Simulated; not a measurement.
H₆BP, triplet, at the geometry of the source list (a higher spin typed on purpose: for a closed-shell molecule this is an excited state); MP2/6-31G*.

A correct input:

Here is a job for the program.
Input:
```yaml
crystal:
  periodic: [false, false, false]
  atoms:
    - {symbol: B, position_ang: [0.36690000, 0.85550000, 0.59250000]}
    - {symbol: H, position_ang: [1.48550000, 0.56600000, 0.88240000]}
    - {symbol: H, position_ang: [0.28800000, 1.78950000, -0.14270000]}
    - {symbol: H, position_ang: [-0.37050000, 0.91610000, 1.52620000]}
    - {symbol: P, position_ang: [-0.26610000, -0.62040000, -0.42970000]}
    - {symbol: H, position_ang: [0.35640000, -0.97610000, -1.61900000]}
    - {symbol: H, position_ang: [-1.56330000, -0.63340000, -0.92520000]}
    - {symbol: H, position_ang: [-0.29690000, -1.89720000, 0.11560000]}
basis:
  gaussian:
    orbitals: 6-31G*
magnetization: {spin_polarized: true, initial_magnetization: 2}
correlation: {method: mp2}
```

It converges to -368.74155 Eh.

Edit:
```diff
 correlation: {method: mp2}
+accuracy: tight
```

Question: What happens when this is run?

Answer: accuracy has a value that isn't offered. The program stops before any SCF cycle: `Error: YAML parse error: error: line 17 column 1: unknown variant 'tight', expected one of low, medium, high`.

Edit:
```diff
 correlation: {method: mp2}
+total_charge: 0.5
```

Question: Predict the outcome of the edited job.

Answer: The charge isn't a whole number. The program stops before any SCF cycle: `Error: invalid value for 'total_charge': a molecule in open space takes a whole number`.

Edit:
```diff
   gaussian:
-    orbitals: 6-31G*
+    orbitals_basis: 6-31G*
 magnetization: {spin_polarized: true, initial_magnetization: 2}
```

Question: What does the program do after this edit?

Answer: A key is misspelt. The program stops before any SCF cycle: `Error: YAML parse error: error: line 14 column 5: unknown field 'orbitals_basis', expected one of orbitals, fitting, final_grid, nuclear_model, ghost_atoms, point_charges, symmetry_tolerance_ang, pivot_positions_ang, initial_orbitals, maximum_overlap, occupati`.

Edit:
```diff
 magnetization: {spin_polarized: true, initial_magnetization: 2}
-correlation: {method: mp2}
+correlation: {method: mp2, frozen_orbitals: {"B": 0}}
```

Question: What happens when this is run?

Answer: frozen_orbitals names only one element. The program stops before any SCF cycle: `Error: "frozen_orbitals" has no count for H`.
